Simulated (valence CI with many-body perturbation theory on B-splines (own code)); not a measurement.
# Level structure of Lr22+

Computed by configuration interaction combined with many-body perturbation theory (CI+MBPT): three valence electrons over a frozen Dirac-Fock core [Xe] 4f14 5d10, a basis of 7 s, 7 p, 7 d, 7 f, 4 g, 2 h functions for each j, with the one-electron correlation potential Σ1 (screened to all orders), the two-electron term Σ2, the three-electron term Σ3, Breit, model QED; selected single and double excitations, second order for the rest, scaled by the run's own slope (own B-spline code, finite nucleus).

No measured spectrum was set against this ion. As an estimate, terms of the open shell hold to a few per cent of their energy, and close levels can change places; configurations with another count of f electrons can be misplaced by thousands of cm⁻¹. Excitations out of the core, of the other parity, are not computed and may begin above about 127 eV (a cautious bound); beyond it only levels of the ground parity were kept, without lifetimes.

Levels 46 to 90 of 198, with energies above the lowest level, (5f5/2 6s^2) J=5/2. "Leading %" is the weight of the configuration and term that name the level; weights of strongly mixed levels are sums over their largest components and can fall short. In the jj column 3d3/2^4 stands for four electrons in 3d with j = 3/2. Lifetimes count E1, E2, E3, M1 and M2 decay at the calculated energies, and are blank where another channel may lead or the interval is too uncertain; long ones can be off by a factor of two.

```
No.  Configuration  Term     J  E (cm⁻¹)  Leading %  Second component                 Leading jj  Lifetime
 46            5f3   4G°   9/2    268460         39      37 % 5f3 2H°       5f5/2 5f7/2^2 (88 %)    890 ns
 47            5f3   2G°   7/2    270430         46      42 % 5f3 4F°       5f5/2 5f7/2^2 (96 %)    471 ns
 48            5f3   2L°  15/2    270550         51      48 % 5f3 4I°       5f5/2 5f7/2^2 (60 %)   85.6 μs
 49            5f3   2H°  11/2    272820         72      15 % 5f3 2I°       5f5/2 5f7/2^2 (80 %)   1.04 μs
 50            5f3   2D°   3/2    273960         34      30 % 5f3 4S°       5f5/2 5f7/2^2 (90 %)    278 ns
 51            5f3   2D°   5/2    280370         72      16 % 5f3 4F°       5f5/2 5f7/2^2 (95 %)    391 ns
 52            5f3   2H°   9/2    283700         56      20 % 5f3 4G°       5f5/2 5f7/2^2 (78 %)    362 ns
 53            5f3   4D°   7/2    285200         81      11 % 5f3 2F°       5f5/2 5f7/2^2 (55 %)    487 ns
 54            5f3   4G°  11/2    285420         47      32 % 5f3 2I°       5f5/2 5f7/2^2 (91 %)    366 ns
 55            5f3   2P°   1/2    285500         56      44 % 5f3 4D°       5f5/2 5f7/2^2 (97 %)    176 ns
 56       5f.6s.6p    4G   7/2    287590         45  26 % 5f.6s.6p 2G      5f5/2 6s 6p1/2 (95 %)    231 ps
 57            5f3   2I°  13/2    289480         89      11 % 5f3 2K°       5f5/2 5f7/2^2 (98 %)    250 ns
 58            5f3   2D°   3/2    291760         47      35 % 5f3 4D°       5f5/2 5f7/2^2 (92 %)    109 ns
 59            5f3   2L°  17/2    292860        100                        5f5/2 5f7/2^2 (100 %)   2.57 ms
 60       5f.6s.6p    4F   3/2    293300         53  35 % 5f.6s.6p 2D      5f5/2 6s 6p1/2 (98 %)    232 ps
 61       5f.6s.6p    2D   5/2    294990         26  22 % 5f.6s.6p 4D      5f5/2 6s 6p1/2 (96 %)    204 ps
 62            5f3   2F°   5/2    297290         51      32 % 5f3 4D°       5f5/2 5f7/2^2 (95 %)    176 ns
 63            5f3   2K°  15/2    302310         57      24 % 5f3 2L°             5f7/2^3 (79 %)   3.63 μs
 64            5f3   2G°   9/2    303380         63      17 % 5f3 4F°             5f7/2^3 (70 %)    214 ns
 65       5f.6s.6p    4D   7/2    308210         40  26 % 5f.6s.6p 4F      5f7/2 6s 6p1/2 (97 %)   1.75 ns
 66            5f3   2G°   7/2    312090         50      42 % 5f3 2F°       5f5/2^2 5f7/2 (48 %)    100 ns
 67            5f3   2F°   7/2    315120         59      30 % 5f3 2G°       5f5/2 5f7/2^2 (82 %)   50.4 ns
 68            5f3   2D°   3/2    316830         48      34 % 5f3 2P°             5f7/2^3 (94 %)    264 ns
 69            5f3   2G°   9/2    317370         72      22 % 5f3 2H°       5f5/2 5f7/2^2 (67 %)    162 ns
 70            5f3   2H°  11/2    317630         56      25 % 5f3 4G°             5f7/2^3 (88 %)    227 ns
 71            5f3   2D°   5/2    325950         58      24 % 5f3 2F°             5f7/2^3 (70 %)   91.5 ns
 72       5f.6s.6p    2G   9/2    327310         36  34 % 5f.6s.6p 4G      5f7/2 6s 6p1/2 (99 %)    225 ps
 73       5f.6s.6p    2D   5/2    331930         41  36 % 5f.6s.6p 2F      5f7/2 6s 6p1/2 (95 %)    206 ps
 74       5f.6s.6p    2G   7/2    333740         49  26 % 5f.6s.6p 2F      5f7/2 6s 6p1/2 (97 %)    181 ps
 75            5f3   2F°   5/2    360830         94                         5f5/2 5f7/2^2 (72 %)   56.7 ns
 76            5f3   2F°   7/2    362270         74      17 % 5f3 2G°             5f7/2^3 (74 %)   37.8 ns
 77         5f2.6p   4I°   9/2    380260         57   33 % 5f2.6p 2H°       5f5/2^2 6p1/2 (99 %)   97.8 ps
 78         5f2.6p   4G°   5/2    396070         54   35 % 5f2.6p 2F°       5f5/2^2 6p1/2 (95 %)   94.1 ps
 79         5f2.6p   2G°   7/2    396290         40   37 % 5f2.6p 4H°       5f5/2^2 6p1/2 (97 %)   86.8 ps
 80         5f2.6p   2D°   3/2    405400         44   35 % 5f2.6p 4F°       5f5/2^2 6p1/2 (91 %)   89.7 ps
 81         5f2.6p   4I°  11/2    420510         52   18 % 5f2.6p 2I°   5f5/2 5f7/2 6p1/2 (99 %)   92.7 ps
 82         5f2.6p   4H°   9/2    420960         28   21 % 5f2.6p 4G°  5f5/2 5f7/2 6p1/2 (100 %)   91.6 ps
 83         5f2.6p   4G°   7/2    424280         36   18 % 5f2.6p 4F°   5f5/2 5f7/2 6p1/2 (99 %)   92.7 ps
 84         5f2.6p   4F°   5/2    427930         36   24 % 5f2.6p 4D°   5f5/2 5f7/2 6p1/2 (99 %)   91.7 ps
 85         5f2.6p   2H°   9/2    433320         30   23 % 5f2.6p 4G°   5f5/2 5f7/2 6p1/2 (99 %)   87.5 ps
 86         5f2.6p   4D°   1/2    433790         45   34 % 5f2.6p 2P°       5f5/2^2 6p1/2 (92 %)   91.1 ps
 87         5f2.6p   2F°   7/2    437220         35   21 % 5f2.6p 4G°   5f5/2 5f7/2 6p1/2 (98 %)   85.9 ps
 88         5f2.6p   2I°  13/2    442570         37   32 % 5f2.6p 2K°   5f5/2 5f7/2 6p1/2 (83 %)   92.7 ps
 89         5f2.6p   2D°   3/2    443710         28   25 % 5f2.6p 4D°   5f5/2 5f7/2 6p1/2 (91 %)   92.1 ps
 90         5f2.6p   4G°  11/2    446380         43   34 % 5f2.6p 2H°   5f5/2 5f7/2 6p1/2 (64 %)   86.5 ps
```

Where two levels of one J and parity lie close, their mixing, g and order are uncertain.

Cost: the calculation behind this needed 2 min (wall time) on one thread of Intel Xeon at 2.3 GHz. The host was shared, so the time is rough.
